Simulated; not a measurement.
Values are calculated unless marked as measured or tabulated.
Lv I, 116 electrons, occupied as [Rn] 5f14 6d10 7s2 7p4 (a chosen configuration; the ground configuration is not known). Code: a radial shooting solver on a logarithmic mesh with Libxc functionals. Model: scalar-relativistic Kohn-Sham, r2SCAN, spin-polarised, spherical densities, finite nucleus; open shells are filled with parallel spins first (spin-orbit coupling, left out, can overturn this in heavy ions); meta-GGA in the generalised Kohn-Sham scheme; Fermi nuclear charge, rms radius 6.12 fm (estimated from 0.836 A^(1/3) + 0.57 fm).

Unscreened Slater integrals over Kohn-Sham orbitals (eV). They are taken over the spin-up orbitals.

| integral | value |
|---|---|
| F0(7p,7p) | 8.2215 |
| F2(7p,7p) | 4.4381 |
| F0(7p,7s) | 9.5600 |
| G1(7p,7s) | 4.5668 |
| F0(7p,6d) | 10.126 |
| F2(7p,6d) | 3.3630 |
| G1(7p,6d) | 1.3876 |
| G3(7p,6d) | 1.1312 |
| F0(7s,7s) | 12.357 |
| F0(7s,6d) | 14.017 |
| G2(7s,6d) | 4.5768 |
| F0(6d,6d) | 17.391 |
| F2(6d,6d) | 9.3219 |
| F4(6d,6d) | 6.3086 |

Derived for the open shells (J is the average intra-shell exchange parameter used in DFT+U). 7p: J = F2/5 = 0.8876 eV.

Cost: the calculation behind this took 0.46 s of wall time on one thread (processor not recorded).
